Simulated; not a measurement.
The numbers below are computed, except where a source is named.
Species: Po13+. Configuration: [Xe] 4f14 5d3.

Level of theory: scalar-relativistic Kohn-Sham, PBEsol, spin-polarised, spherical densities, finite nucleus; open shells are filled with parallel spins first (spin-orbit coupling, left out, can overturn this in heavy ions); Fermi nuclear charge, rms radius 5.5628 fm (a radial shooting solver on a logarithmic mesh with Libxc functionals).

Energy parts (eV):
| part | energy |
|---|---|
| total | -602129.92 |
| kinetic | 685015.36 |
| electron-nucleus | -1489523.48 |
| Hartree | 212938.33 |
| exchange-correlation | -10560.14 |

Orbitals (lengths in bohr, moments of r in powers of bohr; <r^-3> diverges for s and p1/2):
\begin{tabular}{lrrrrr}
orbital & occ. & eigenvalue (eV) & <1/r> & <r> & <r^-3> \\ \hline
1s up & 1 & -93424.34 & 105.1 & 0.01554 & - \\
1s down & 1 & -93424.33 & 105.1 & 0.01554 & - \\
2s up & 1 & -17064.59 & 24.72 & 0.06541 & - \\
2s down & 1 & -17064.07 & 24.72 & 0.06540 & - \\
2p up & 3 & -14600.69 & 21.54 & 0.05968 & 32560 \\
2p down & 3 & -14600.25 & 21.54 & 0.05968 & 32560 \\
3s up & 1 & -4323.768 & 9.160 & 0.1688 & - \\
3s down & 1 & -4323.528 & 9.160 & 0.1688 & - \\
3p up & 3 & -3621.885 & 8.242 & 0.1711 & 7626 \\
3p down & 3 & -3621.625 & 8.242 & 0.1711 & 7626 \\
3d up & 5 & -2926.370 & 7.721 & 0.1551 & 912.1 \\
3d down & 5 & -2925.970 & 7.721 & 0.1551 & 912.0 \\
4s up & 1 & -1187.509 & 3.964 & 0.3698 & - \\
4s down & 1 & -1187.008 & 3.963 & 0.3698 & - \\
4p up & 3 & -957.0573 & 3.553 & 0.3948 & 1910 \\
4p down & 3 & -956.5698 & 3.552 & 0.3947 & 1909 \\
4d up & 5 & -696.6935 & 3.203 & 0.4129 & 203.8 \\
4d down & 5 & -696.1132 & 3.204 & 0.4127 & 203.9 \\
4f up & 7 & -410.6031 & 2.836 & 0.4242 & 42.81 \\
4f down & 7 & -409.8965 & 2.840 & 0.4233 & 42.92 \\
5s up & 1 & -399.6642 & 1.754 & 0.7838 & - \\
5s down & 1 & -396.5719 & 1.762 & 0.7812 & - \\
5p up & 3 & -329.4087 & 1.550 & 0.8674 & 433.0 \\
5p down & 3 & -325.7990 & 1.557 & 0.8649 & 438.3 \\
5d up & 3 & -246.4140 & 1.319 & 0.9953 & 40.24 \\
5d down & 0 & -242.4813 & 1.321 & 0.9950 & 40.51 \\
\end{tabular}

The highest occupied level is 5d up at -246.41 eV. The density falls to 0.001 e/bohr^3 at r = 2.13 bohr.

The calculation behind this took 0.28 s of wall time on one thread (processor not recorded).
